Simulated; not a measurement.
Reactions of `[F][AlH][CH2][SiH3]`.

Program: an electronic-structure code. Geometries: PBE0-D4/def2-TZVP. ΔE: electronic, gas phase. CCSD(T)/CBS adds triple-zeta CCSD(T) − MP2 to the extrapolated MP2 energy (def2 sets, frozen cores). This one scheme is used for every species. Double bonds are as drawn, so ΔE can hold a change between cis and trans. DFT in def2-TZVPP. For Br outer-core shells are correlated without core-valence functions, which leaves a few kJ/mol of doubt a bond. Scalar relativity is left out up to krypton. Each species was taken in one conformer, which may not be the lowest. Close contacts that the SMILES don't draw, and that count in the energies: Cl···Al 2.50 Å in `[SiH3][CH2][AlH][SiH2]Cl`.

| reaction | CCSD/CBS(def2) (eV) | ωB97M-V (eV) | PBE-D4 (eV) | HF/CBS(def2) (eV) | CCSD(T)/CBS(def2) (eV) |
| --- | --- | --- | --- | --- | --- |
| `[F][AlH][CH2][SiH3]` + `F[SiH2]C(F)[SiH3]` → `[F][AlH][CH](F)[SiH3]` + `F[SiH2]C[SiH3]` | 0.03 | 0.02 | 0.01 | 0.03 | 0.03 |
| `[F][AlH][CH2][SiH3]` + `CCC` → `CC[CH2][AlH][F]` + `C[SiH3]` | 0.26 | 0.24 | 0.23 | 0.27 | 0.25 |
| `[F][AlH][CH2][SiH3]` + `CCCC1CCCCC1` → `[CH3][Al]([F])[CH2][SiH3]` + `CCC1CCCCC1` | -0.56 | -0.58 | -0.60 | -0.54 | -0.56 |
| `[F][AlH][CH2][SiH3]` + `CN(C)C=O` → `C[N](C)[AlH][F]` + `O=CC[SiH3]` | -0.03 | 0.05 | 0.20 | -0.05 | 0.00 |
| `[F][AlH][CH2][SiH3]` + `[SiH3][NH][AlH][SiH2]Cl` → `[SiH3][CH2][AlH][SiH2]Cl` + `[F][AlH][NH][SiH3]` | 0.10 | 0.00 | 0.01 | 0.26 | 0.06 |
| `[F][AlH][CH2][SiH3]` + `[NH2][Al]([Cl])[Br]` → `[SiH3][CH2][AlH][Cl]` + `[NH2][Al]([F])[Br]` | 0.00 | 0.01 | 0.01 | -0.01 | 0.00 |
| `[F][AlH][CH2][SiH3]` + `CSC(O)S` → `[OH][Al]([F])[CH2][SiH3]` + `CSCS` | -2.41 | -2.32 | -2.21 | -2.42 | -2.38 |
| `[F][AlH][CH2][SiH3]` + `N/C=C/CBr` → `N/C=[CH]/[AlH][F]` + `[SiH3]CCBr` | -0.02 | -0.02 | 0.02 | -0.08 | -0.01 |
| `[F][AlH][CH2][SiH3]` + `CN[SiH3]` → `C[N]([SiH3])[AlH][F]` + `C[SiH3]` | -0.90 | -0.89 | -0.85 | -0.91 | -0.91 |
| `[F][AlH][CH2][SiH3]` + `[OH][Al]([F])[SH]` → `[OH][Al]([SH])[AlH][F]` + `FC[SiH3]` | 3.15 | 3.15 | 2.82 | 3.06 | 3.15 |

Largest T1 diagnostic: 0.014, for `CN(C)C=O`.

Wall-clock times of runs on species here (6 to 27 atoms): PBE-D4/def2-TZVPP single point (30 runs), 0.75 to 15 s each on 2 to 5 threads, plus one NVIDIA H100 GPU for 2 of the runs; CCSD(T)/def2-TZVPP single point (30 runs), 3.9 s to 17 min each on 2 to 5 threads, plus one NVIDIA H100 GPU for 2 of the runs. They ran on various AMD EPYC, Arm Neoverse and Intel Xeon processors (where recorded). Some hosts and some GPUs were shared with other jobs. The program was a development build.
